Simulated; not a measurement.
Someone proposes this structure and relaxes it. C2H5Ga2, drawn as [H]/[C]=[CH]\[GaH][GaH2].

```xyz
9

C     -1.5943    -0.2009     0.5229
Ga    -0.2430    -0.6859    -0.8626
Ga     2.1965    -0.0172    -0.2370
C     -1.8112     1.1023     0.7012
H     -2.1218    -0.9637     1.0982
H     -0.3338    -1.8121    -1.6687
H      2.6338    -0.5661     1.1068
H      2.5161     1.3605    -0.7467
H     -1.2424     1.7830     0.0861
```
Charge 0, spin multiplicity 2.

Problem. What does the optimisation end at, by B3LYP (VWN5)-D3(BJ)/def2-TZVP, unrestricted?

Solution. After 26 energy evaluations the energy has fallen by 122.5 kJ/mol and the intended bonds are there. The end point (Cs): minimum.

Final geometry:
```xyz
9

C     -1.7825    -0.1229     0.2189
Ga    -0.1249    -0.9403    -0.5426
Ga     2.0586     0.1839    -0.2263
C     -1.7195     0.9976     0.8771
H     -2.7287    -0.6415     0.0644
H     -0.3563    -2.3025    -1.3204
H      2.9869    -0.1198     1.0166
H      2.6125     1.2484    -1.2551
H     -0.9461     1.6971     1.1676
```

Another start of this set ends 72.2 kJ/mol lower at this level (bonds 1 C–C, 2 C–Ga, 2 C–H, 3 Ga–H; C1). At the end point <S²> = 0.76. Bonds are judged by distance (1.2 times the sum of covalent radii, 1.32 for bridging hydrogen, 1.5 where pieces are held stiffly; atoms across a flat four-ring of two O, N, S or halogen bridges, and doubly bridged s-block atoms, are not joined).
